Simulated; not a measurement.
Gas-phase electronic energies from the program, PBE0-D4/def2-TZVP geometries. CCSD(T)/CBS adds triple-zeta CCSD(T) − MP2 to the extrapolated MP2 energy (def2 sets, frozen cores). DFT in def2-TZVPP. B3LYP here is the variant with VWN-RPA as its local correlation; programs differ in this. Each species was taken in one conformer, which may not be the lowest.

`C=[N][AlH][SiH3]` + silanol → disiloxane + `C=[N][AlH2]`  (cleavage of the Si–Al bond)

```
    level  ΔE (eV)
revPBE-D4    -0.72
r2SCAN-D4    -0.90
  ωB97M-V    -1.03
    B3LYP    -0.98
```

Q: What does CCSD(T)/CBS give? (An estimate is asked.)

A: the program gave: -0.98 eV. The listed levels differ from it by 0.26, 0.08, -0.05, 0.00 eV.

Largest T1 diagnostic among the species: 0.015.

From BLYP to BHLYP (50 % exact exchange), in def2-TZVPP and without D4, ΔE moves by −0.20 eV. Leaving LDA and LC-ωPBE aside and taking each functional with its dispersion term where it has one, the values, not all of them listed here, spread over 0.43 eV, from BHLYP-D4 to PBE-D4. At CCSD(T), def2-SVP lies +0.05 eV from the extrapolated value and def2-TZVPP +0.01 eV.

CCSD(T)/CBS has its own doubt, a few kJ/mol and more with outer-core shells, so smaller differences from it don't rank the levels.

Wall times of runs on species here (6 to 10 atoms): CCSD(T)/def2-SVP single point (4 runs), 0.4 to 3.3 s each; PBE0-D4/def2-TZVP vibrational analysis (4 runs), 22 s to 2.1 min each. They ran on 2 to 4 threads of various Arm Neoverse and Intel Xeon processors (where recorded). Some hosts were shared, and the program was a development build.
